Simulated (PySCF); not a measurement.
Species: Cu(CNMe)(OH), C2H4CuNO (singlet state).
SMILES: `C[N+]#[C-]->[Cu][OH]`

Jobs on this species (9 atoms, 60 electrons) with PySCF (density fitting). Hardware of each: one thread, Arm Neoverse V1 (aarch64), on a shared host. Times come from a shared host and carry two figures at best. Peak memory is the resident size of the whole Python process, interpreter and libraries included.

```json
{"level and settings": "B3LYP/pcSseg-1 (pcSseg-2 on Cu)", "work": "shieldings", "basis functions": "161", "SCF cycles": "?", "wall time": "?", "peak memory": "?"}
{"level and settings": "PBE/pcJ-1", "work": "spin–spin couplings from 8 perturbed nuclei", "basis functions": "193", "SCF cycles": "?", "wall time": "?", "peak memory": "?"}
{"level and settings": "wB97X-D/def2-SVPD", "work": "15 singlets by full TDDFT, 4 Tamm–Dancoff triplets, polarisability, density and orbital grids written", "basis functions": "149", "SCF cycles": "?", "wall time": "?", "peak memory": "?"}
{"level and settings": "PBE/pcSseg-1 (pcSseg-2 on Cu)", "work": "shieldings", "basis functions": "161", "SCF cycles": "22", "wall time": "23 s", "peak memory": "0.80 GiB"}
{"level and settings": "PBE0/pcSseg-1 (pcSseg-2 on Cu)", "work": "shieldings, charges and field gradients, density and orbital grids written", "basis functions": "161", "SCF cycles": "16", "wall time": "22 s", "peak memory": "0.87 GiB"}
{"level and settings": "delta-SCF UKS SCAN, pcX-2 on the ionised atom (unc-x2c-TZVPall on a metal), pcseg-1 elsewhere, spin-free X2C", "work": "ΔSCF core ionisation, 5 holes", "basis functions": "171", "SCF cycles": "120", "wall time": "33 s", "peak memory": "0.57 GiB"}
{"level and settings": "PBE0-D3(BJ)/def2-SVP, grid level 1", "work": "geometry optimisation from a GFN2-xTB start shaken at random", "basis functions": "107", "SCF cycles": "71", "wall time": "43 s", "peak memory": "0.43 GiB"}
```

Question: Fill in the missing figures.

Answer: 
- B3LYP/pcSseg-1 (pcSseg-2 on Cu); shieldings: 13 s, 0.86 GiB, 17 SCF cycles
- PBE/pcJ-1; spin–spin couplings from 8 perturbed nuclei: 31 s, 0.73 GiB, 21 SCF cycles
- wB97X-D/def2-SVPD; 15 singlets by full TDDFT, 4 Tamm–Dancoff triplets, polarisability, density and orbital grids written: 26 s, 0.71 GiB, 15 SCF cycles

Question: What do all jobs in the table cost together?

Answer: About 3.2 min; the longest takes about 23 % of that, and about 3.3 times as long as the shortest.
